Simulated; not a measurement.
Task: The mean radii <r> (bohr) of the occupied orbitals of an atom or ion are listed with their occupations. Calculated with a radial shooting solver on a logarithmic mesh with Libxc functionals: Dirac Kohn-Sham, LDA (Slater exchange, Perdew-Wang correlation), spin-unpolarised, spherical densities, finite nucleus; Fermi nuclear charge, rms radius of each element as measured or else 0.836 A^(1/3) + 0.57 fm.

orbital  occ.      <r>
1s1/2       2  0.01367
2s1/2       2  0.05659
2p1/2       2  0.04578
2p3/2       4  0.05600
3s1/2       2   0.1473
3p1/2       2   0.1383
3p3/2       4   0.1567
3d3/2       4   0.1351
3d5/2       6   0.1405
4s1/2       2   0.3203
4p1/2       2   0.3184
4p3/2       4   0.3551
4d3/2       4   0.3518
4d5/2       6   0.3628
4f5/2       6   0.3521
4f7/2       8   0.3575
5s1/2       2   0.6677
5p1/2       2   0.6943
5p3/2       4   0.7738
5d3/2       4   0.8669
5d5/2       6   0.8950
6s1/2       1    1.453
6p1/2       2    1.605
6p3/2       4    1.809
5f5/2       3    1.347
7s1/2       1    3.178

Name the element and its charge. Open shells, if any, fill j = l - 1/2 first.

Result: Z = 92, uranium, charge +3: U3+ in [Xe] 4f14 5d10 5f3 6s1 6p6 7s1. The 1s radius gives Z: for a bare nucleus <r> = (2 gamma + 1)/(2Z) with gamma = sqrt(1 - (Z/c)^2), 0.01349 bohr for Z = 92, and screening makes it slightly larger (0.01367 here). The occupations add up to 89, and the charge is Z minus that.

The calculation behind this took 0.26 s of wall time on one thread of Arm Neoverse N1. The host was shared, so the time is rough.
